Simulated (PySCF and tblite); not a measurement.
Values are calculated unless marked as measured or tabulated.
3 regioisomers of C6H14OSi:

```
isomer                                                      SMILES
     A  [SiH3:1][C@@H:2]1[CH2:3][CH2:4][CH2:5][CH2:6][O:7][CH2:8]1
     B  [SiH3:1][C@@H:2]1[CH2:3][CH2:4][CH2:5][O:6][CH2:7][CH2:8]1
     C  [SiH3:1][C@@H:2]1[CH2:3][CH2:4][CH2:5][CH2:6][CH2:7][O:8]1
```

Each isomer is a Boltzmann average at 298.15 K over at most 3 conformers: GFN2-xTB geometries, energies B3LYP/def2-SVP (IEF-PCM, dimethylsulfoxide) (D3(BJ) added where defined), GIAO shieldings KT2/pcSseg-1 (IEF-PCM, dimethylsulfoxide), GFN2-xTB thermal terms. Programs: PySCF with density fitting and tblite.

Question: What shifts does each isomer give (ppm; of two unlike H on one atom, a is the less shielded)?

Answer: 
A: ¹H (against TMS): 4.18 (H8a, 1H), 4.16 (H6a, 1H), 3.97 (H6b, 1H), 3.74 (H8b, 1H), 2.05 (H4a, 1H), 1.98 (H5a, 1H), 1.95 (H3a, 1H), 1.71 (H5b, 1H), 1.61 (H2, 1H), 1.59 (H4b, 1H), 1.56 (H3b, 1H). ¹³C (against TMS): 75.8 (C8), 73.5 (C6), 37.3 (C5), 36.9 (C3), 35.0 (C4), 33.4 (C2). ²⁹Si (against TMS): -77.2 (Si1).

B: ¹H (against TMS): 4.24 (H7a, 1H), 4.16 (H5a, 1H), 3.88 (H5b, 1H), 3.86 (H7b, 1H), 2.08 (H4a, 1H), 2.00 (H3a, 1H), 1.98 (H8a, 1H), 1.75 (H4b, 1H), 1.67 (H8b, 1H), 1.46 (H3b, 1H), 1.33 (H2, 1H). ¹³C (against TMS): 75.0 (C7), 73.9 (C5), 40.9 (C8), 39.7 (C4), 37.2 (C3), 28.8 (C2). ²⁹Si (against TMS): -67.9 (Si1).

C: ¹H (against TMS): 4.09 (H7a, 1H), 4.02 (H7b, 1H), 3.91 (H2, 1H), 2.10 (H4a, 1H), 2.09 (H3a, 1H), 1.91 (H6a, 1H), 1.89 (H6b, 1H), 1.77 (H5a, 1H), 1.76 (H5b, 1H), 1.72 (H3b, 1H), 1.51 (H4b, 1H). ¹³C (against TMS): 75.2 (C7), 73.9 (C2), 40.3 (C3), 36.8 (C6), 36.2 (C4), 31.9 (C5). ²⁹Si (against TMS): -75.9 (Si1). H not on carbon is left out.

The conformer set may be incomplete (the search or the number kept was capped). Unscaled ²⁹Si shifts at such levels can be off by tens of ppm; differences between conformers or isomers are more reliable. Shifts are unscaled: against experiment ¹³C can be off by 15 ppm or more and ¹H by 0.8 ppm.

The calculation behind this (22 atoms in its input) took 10 min (wall time) on one thread of AMD EPYC 7B13, with a peak memory of 1 GiB. The host was shared, so the time is rough.
